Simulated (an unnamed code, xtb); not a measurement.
One start, two levels: CH6Cl2Si2 (intended: SMILES [SiH3][SiH2]C(Cl)Cl), bond Si1-Si2 stretched by 0.9 A.

```xyz
11

Si     0.5332    -1.3442     1.7739
Si    -0.1690    -0.3040    -1.1004
C     -0.4304     1.5475    -1.0906
Cl    -1.7735     1.9620    -0.0006
Cl     1.0530     2.3639    -0.5457
H      1.7646    -0.6900     2.2403
H      0.7324    -2.8003     1.7328
H     -0.5703    -1.0220     2.6907
H     -1.3971    -0.9647    -1.5664
H      0.9334    -0.6333    -2.0158
H     -0.6766     1.8852    -2.1181
```
Charge 0, spin multiplicity 1.

With GFN2-xTB in xtb the first stationary point (very flat minimum (lowest mode 7 cm⁻¹; its symmetry is not resolved)) lies 1.37 eV below the start; the intended bonds are there; point group Cs.

Q: What does PBE0/def2-TZVP, restricted (unnamed code) give from the same start?

A: The same connectivity: the first stationary point (minimum) lies 1.53 eV below the start; the intended bonds are there; point group Cs.
Bond lengths (Å): Si1–Si2 2.342, Si1–H6 1.485, Si1–H7 1.488, Si1–H8 1.485, Si2–C3 1.906, Si2–H9 1.488, Si2–H10 1.488, C3–Cl4 1.777, C3–Cl5 1.777, C3–H11 1.088; angles (°): Si2–Si1–H6 110.8, Si2–Si1–H7 107.4, Si2–Si1–H8 110.8, H6–Si1–H7 109.0, H6–Si1–H8 109.8, H7–Si1–H8 109.0, Si1–Si2–C3 111.6, Si1–Si2–H9 111.3, Si1–Si2–H10 111.3, C3–Si2–H9 106.8, C3–Si2–H10 106.8, H9–Si2–H10 108.9, Si2–C3–Cl4 110.0, Si2–C3–Cl5 110.0 (the first ones only).  Bonds are judged by distance (1.2 times the sum of covalent radii, 1.32 for bridging hydrogen, 1.5 where pieces are held stiffly; atoms across a flat four-ring of two O, N, S or halogen bridges, and doubly bridged s-block atoms, are not joined).
